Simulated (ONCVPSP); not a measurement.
## Mn ONCV: all-electron and pseudo phase curves

ONCVPSP 4.0.1 input, shortened (lines: element, Z, core and valence counts, functional; n l f; lmax; l rc ep ncon nbas qcut; lloc lpopt rc5 dvloc0; l nproj debl; icmod fcfact rcfact), PW91, scalar-relativistic:

```
  Mn 25.00    3    4  -109134      upf
    1    0    2.00
    2    0    2.00
    2    1    6.00
    3    0    2.00
    3    1    6.00
    3    2    5.00
    4    0    2.00
    2
    0    1.50    0.00    4    7    6.80
    1    1.10    0.00    4    7   12.40
    2    1.85    0.00    4    9    8.20
    4    5    0.95    1.00
    0    2    0.40
    1    1    3.80
    2    2    0.80
    2    0.45    0.95
```

The phase is arctan(r·R′/R) of the radial function R(r), unwrapped; energies in Ha, scanned from -5 to 5 Ha. A pole is an energy at which the radial function vanishes at the test radius. The pseudo phase is shifted by a multiple of π to meet the all-electron one at the reference energy, and phase errors are pseudo minus all-electron; the curves can meet again beyond the range given. Levels narrower than the energy grid can be missing from the lists of poles.

| channel | radius (bohr) | reference energy (Ha) | poles, all-electron | poles, pseudo | unbroken range about the reference energy with phases within 0.05 rad | phase error 1 Ha above the reference energy (rad) |
| --- | --- | --- | --- | --- | --- | --- |
| s | 1.52 | -0.19 | -2.80 | -2.80 | the whole range | -0.001 |
| p | 1.12 | -2.01 | 0.33 | 0.31 | below 4.7 | -0.000 |
| d | 1.88 | -0.25 | 0.05, 4.66 | 0.05, 4.72 | the whole range | -0.000 |

Phases in the d channel:

```json
{"E (Ha)": "-4.96", "all-electron": "1.369", "pseudo": "1.369"}
{"E (Ha)": "-4.72", "all-electron": "1.363", "pseudo": "1.363"}
{"E (Ha)": "-4.48", "all-electron": "1.356", "pseudo": "1.356"}
{"E (Ha)": "-4.24", "all-electron": "1.349", "pseudo": "1.349"}
{"E (Ha)": "-4.00", "all-electron": "1.341", "pseudo": "1.341"}
{"E (Ha)": "-3.76", "all-electron": "1.332", "pseudo": "1.332"}
{"E (Ha)": "-3.52", "all-electron": "1.322", "pseudo": "1.322"}
{"E (Ha)": "-3.28", "all-electron": "1.311", "pseudo": "1.310"}
{"E (Ha)": "-3.04", "all-electron": "1.298", "pseudo": "1.298"}
{"E (Ha)": "-2.80", "all-electron": "1.283", "pseudo": "1.282"}
{"E (Ha)": "-2.56", "all-electron": "1.265", "pseudo": "1.265"}
{"E (Ha)": "-2.32", "all-electron": "1.244", "pseudo": "1.243"}
{"E (Ha)": "-2.08", "all-electron": "1.217", "pseudo": "1.217"}
{"E (Ha)": "-1.84", "all-electron": "1.184", "pseudo": "1.183"}
{"E (Ha)": "-1.60", "all-electron": "1.138", "pseudo": "1.138"}
{"E (Ha)": "-1.36", "all-electron": "1.073", "pseudo": "1.073"}
{"E (Ha)": "-1.12", "all-electron": "0.969", "pseudo": "0.969"}
{"E (Ha)": "-0.88", "all-electron": "0.771", "pseudo": "0.771"}
{"E (Ha)": "-0.64", "all-electron": "0.281", "pseudo": "0.281"}
{"E (Ha)": "-0.40", "all-electron": "-0.728", "pseudo": "-0.728"}
{"E (Ha)": "-0.16", "all-electron": "-1.337", "pseudo": "-1.337"}
{"E (Ha)": "0.08", "all-electron": "-1.591", "pseudo": "-1.591"}
{"E (Ha)": "0.32", "all-electron": "-1.744", "pseudo": "-1.744"}
{"E (Ha)": "0.56", "all-electron": "-1.873", "pseudo": "-1.873"}
{"E (Ha)": "0.80", "all-electron": "-2.014", "pseudo": "-2.014"}
{"E (Ha)": "1.04", "all-electron": "-2.206", "pseudo": "-2.206"}
{"E (Ha)": "1.28", "all-electron": "-2.506", "pseudo": "-2.506"}
{"E (Ha)": "1.52", "all-electron": "-2.982", "pseudo": "-2.982"}
{"E (Ha)": "1.76", "all-electron": "-3.534", "pseudo": "-3.534"}
{"E (Ha)": "2.00", "all-electron": "-3.935", "pseudo": "-3.935"}
{"E (Ha)": "2.24", "all-electron": "-4.173", "pseudo": "-4.173"}
{"E (Ha)": "2.48", "all-electron": "-4.319", "pseudo": "-4.319"}
{"E (Ha)": "2.72", "all-electron": "-4.416", "pseudo": "-4.415"}
{"E (Ha)": "2.96", "all-electron": "-4.484", "pseudo": "-4.484"}
{"E (Ha)": "3.20", "all-electron": "-4.536", "pseudo": "-4.535"}
{"E (Ha)": "3.44", "all-electron": "-4.577", "pseudo": "-4.576"}
{"E (Ha)": "3.68", "all-electron": "-4.611", "pseudo": "-4.609"}
{"E (Ha)": "3.92", "all-electron": "-4.640", "pseudo": "-4.638"}
{"E (Ha)": "4.16", "all-electron": "-4.665", "pseudo": "-4.663"}
{"E (Ha)": "4.40", "all-electron": "-4.689", "pseudo": "-4.685"}
{"E (Ha)": "4.64", "all-electron": "-4.710", "pseudo": "-4.706"}
{"E (Ha)": "4.88", "all-electron": "-4.732", "pseudo": "-4.726"}
```

Run time: the ONCVPSP run behind this took 5.3 s (wall time) on one thread (processor not recorded).
